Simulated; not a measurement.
The gradient vanishes at this geometry of TiH3.

```xyz
4

Ti     0.0000     0.0000     0.0000
H      1.7343     0.0000     0.0000
H     -0.8672     1.5019     0.0000
H     -0.8672    -1.5019     0.0000
```
Charge 0, spin multiplicity 2.

**Question.** A frequency calculation with PBE-D3(BJ)/def2-TZVP, unrestricted follows. What does it show?

**Answer.** First-order saddle, 231i cm⁻¹. Modes (cm⁻¹): 231i, 700, 700, 1630, 1630, 1647. The lowest imaginary mode moves mainly H2, H3, H4. Stepping along it and relaxing lowers the energy by 1.48 kJ/mol: the bonds are kept, in a shape that is pyramidal, angles summing to 348° (that point against this one: another conformation or arrangement), and the point group is then C3v (minimum). The finite-difference Hessian keeps the D3 coordination weights fixed. At the final point <S²> = 0.76. The multiplicity was held at 2; other spin states were not compared, and one may lie lower.
